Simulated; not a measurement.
Relaxations of different proposals for one formula. AlHF. Multiplicity 2 throughout.

Method: r2SCAN0/def2-TZVP, unrestricted.

|  | start | first stationary point | final structure | point group | ΔE (kcal/mol) |
|---|---|---|---|---|---|
| A | bent 90 | minimum | same bonds, bent, 115° | Cs | 0.0 |
| B | linear | saddle of order 2 (C∞v; linear; against the end: Al–H 1.72 against 1.60 Å; sorted bond angles differing by up to 65°, perhaps another electronic state) | same bonds, bent, 115° | Cs | 0.0 |
| C | bent 150 | minimum | same bonds, bent, 115° | Cs | 0.0 |
| D | bent 120 | minimum | same bonds, bent, 115° | Cs | 0.0 |

A symmetric start tends to keep its symmetry and may stop on a saddle point; such points were followed down their imaginary modes. ΔE is the electronic energy of the final structure above the lowest one found. Bonds are judged by distance (1.2 times the sum of covalent radii, 1.32 for bridging hydrogen, 1.5 where pieces are held stiffly; atoms across a flat four-ring of two O, N, S or halogen bridges, and doubly bridged s-block atoms, are not joined). These are local relaxations, not a global search.
